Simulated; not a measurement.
Values are calculated unless marked as measured or tabulated.
Effect of the nuclear size on neutral curium, [Rn] 5f7 6d1 7s2. Code: a radial shooting solver on a logarithmic mesh with Libxc functionals. Model: Dirac Kohn-Sham, exchange-only LDA, spin-unpolarised, spherical densities, finite nucleus; open shells fill j = l - 1/2 first; Fermi nuclear charge, rms radius 5.8153 fm. The rms radius is varied about that value; shifts are against it.

rms radius (fm)  total energy shift (eV)  density at nucleus (e/bohr^3)  1s1/2 shift (meV)  2s1/2 shift (meV)  6s1/2 shift (meV)  6p1/2 shift (meV)  7s1/2 shift (meV)  6d3/2 shift (meV)  7p1/2 (empty) shift (meV)
4.7453                              -182                      9.804e+06             -69700             -12300              -39.9              0.530              -2.47               2.39                      0.883
5.478                              -59.0                      8.961e+06             -22600              -3970              -12.9              0.168             -0.799              0.773                      0.286
5.8153                                 0                      8.632e+06              0.000              0.000              0.000              0.000              0.000              0.000                      0.000
6.2398                              76.1                       8.26e+06              29100               5120               16.6             -0.213               1.03             -0.998                     -0.368
7.1761                               251                      7.564e+06              95900              16900               54.7             -0.683               3.39              -3.29                      -1.21

Slopes of the eigenvalues against <r^2> in GHz/fm^2, as finite differences over the two radii next to the reference (eigenvalue slopes, not the field-shift constants of lines): 1s1/2 1400000, 2s1/2 246000, 6s1/2 799, 6p1/2 -10.3, 7s1/2 49.5, 6d3/2 -48.0, 7p1/2 (empty) -17.7.

Run times: 5 timed runs behind this needed 0.24 s of wall time each, on one thread (processor not recorded).
